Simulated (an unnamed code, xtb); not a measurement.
One start relaxed at several levels (xtb for GFN2-xTB, else the unnamed code in def2-TZVP; the unnamed code runs unrestricted): C5H11Si (intended: SMILES [CH]=C[Si](C)(C)C), positions of Si3 and C6 exchanged.

```xyz
17

C     -2.7230    -0.1199    -0.5958
C     -1.7672     0.6095    -0.1376
Si     0.9969     0.5617    -1.5525
C      0.8188     1.0356     1.5448
C      0.2019    -1.7959     0.3466
C      0.0920     0.0840     0.0587
H     -2.8064    -1.1247    -0.9495
H     -1.9490     1.6326     0.1711
H      1.9035     1.0685     1.4949
H      0.5480     0.5658     2.4860
H      0.4636     2.0608     1.5775
H     -0.3061    -2.0857     1.2616
H     -0.2565    -2.3445    -0.4703
H      1.2344    -2.1258     0.4239
H      0.8251     1.6023    -1.8121
H      2.0704     0.4187    -1.4608
H      0.6537    -0.0430    -2.3865
```
Charge 0, spin multiplicity 2.

Bonds are judged by distance (1.2 times the sum of covalent radii, 1.32 for bridging hydrogen, 1.5 where pieces are held stiffly; atoms across a flat four-ring of two O, N, S or halogen bridges, and doubly bridged s-block atoms, are not joined).

The multiplicity alone is fixed; the levels may sit in different spatial states.

| level | first stationary point | lowering from it (kcal/mol) | final structure | point group | C–C bonds (Å) | C–Si bonds (Å) | C–H bonds (Å) | lowest mode (cm⁻¹) | rough cost (core-s, shared machine) |
|---|---|---|---|---|---|---|---|---|---|
| GFN2-xTB | minimum | 0.0 | lost C–Si, Si–C, Si–C, C–H …; formed C–C, Si–H, Si–H, Si–H … (bonds: 4 C–C, 8 C–H, 1 C–Si, 3 H–Si) | C1 | 1.288 to 1.532 | 1.919 | 1.064 to 1.090 | 78 | - |
| PBE | minimum | 0.0 | lost C–Si, Si–C, Si–C, C–H …; formed C–C, Si–H, Si–H, Si–H … (bonds: 4 C–C, 8 C–H, 1 C–Si, 3 H–Si) | C1 | 1.314 to 1.541 | 1.918 | 1.086 to 1.103 | 94 | 1000 |
| PBE0 | minimum | 0.0 | lost C–Si, Si–C, Si–C, C–H …; formed C–C, Si–H, Si–H, Si–H … (bonds: 4 C–C, 8 C–H, 1 C–Si, 3 H–Si) | C1 | … | … | … | 97 | 2000 |

**Question.** Estimate the withheld PBE0 entries.

**Answer.** 
- PBE0, C–C bonds (Å): 1.307 to 1.532
- PBE0, C–Si bonds (Å): 1.903
- PBE0, C–H bonds (Å): 1.079 to 1.096

GFN2-xTB: Another start of this set ends 9.50 kcal/mol lower at this level (bonds 4 C–C, 10 C–H, 1 C–Si, 1 H–Si; C1).
GFN2-xTB: This xTB method has no spin polarisation; the multiplicity only sets the occupations.
PBE: Another start of this set ends 35.0 kcal/mol lower at this level (the intended structure, SMILES [CH]=C[Si](C)(C)C; Cs).
PBE, PBE0: At the end point <S²> = 0.76.
PBE0: Another start of this set ends 34.8 kcal/mol lower at this level (the intended structure, SMILES [CH]=C[Si](C)(C)C; Cs).
